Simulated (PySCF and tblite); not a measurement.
Values are calculated unless marked as measured or tabulated.
C5H10O2S, numbered as in [CH3:1][S:2](=[O:3])(=[O:4])[CH2:5][CH:6]1[CH2:7][CH2:8]1. Geometries GFN2-xTB; weights from OLYP-D3(BJ)/pcSseg-1 (IEF-PCM, acetonitrile) energies and GFN2-xTB thermal corrections, with symmetry numbers and mirror pairs. Conformers within 2.5 kcal/mol (GFN2-xTB free energy) were kept, 4 at most. GIAO shieldings: OLYP/pcSseg-1 (IEF-PCM, acetonitrile). Shifts are against TMS (¹H), TMS (¹³C) at the same level. (PySCF 2.14, tblite 0.8.)

Torsions listed: O3–S2–C5–C6, S2–C5–C6–C7. Of a mirror pair one member is shown.

```csv
conformer,shape,point group,mirror pair,ΔE(DFT),Δ(G−E) at 350 K,δ C6 (ppm)
1,"-51°, -167°",C1,yes,0.00,0.00,11.0
2,"73°, -146°",C1,yes,0.36,-0.29,7.4
3,"-70°, 59°",C1,yes,0.78,0.18,9.5
```

Energies in kcal/mol; the thermal term leaves out symmetry numbers and mirror images.

(1) Work out the weights at 350 K and the ¹³C shift of C6 under fast exchange.

Results:

(1) RT = 0.696 kcal/mol. Each conformer gets RT ln(σ/g), with σ the rotational symmetry number and g = 2 for a mirror pair: 1: σ = 1, g = 2, G = 0.00 + 0.00 − 0.48 = -0.48, 0.00 above the lowest, exp(−ΔG/RT) = 1.000; 2: σ = 1, g = 2, G = 0.36 − 0.29 − 0.48 = -0.40, 0.08 above the lowest, exp(−ΔG/RT) = 0.892; 3: σ = 1, g = 2, G = 0.78 + 0.18 − 0.48 = 0.48, 0.96 above the lowest, exp(−ΔG/RT) = 0.250. The sum is 2.142, so the weights are 46.7, 41.7, 11.7 %. The averaged shift is 9.3 ppm. At 298.15 K it is 9.3 ppm. At 298.15 K the leading conformer alone gives 11.0 ppm and bare DFT energies give 9.7 ppm.


Conformer gaps in pcSseg-1 on xTB geometries can be 2 kcal/mol off for S=O, P=O and other polar bonds.

The run behind this (18 atoms in its input) took 58 s of wall time on one thread of Arm Neoverse V2. The host was shared, so the time is rough.
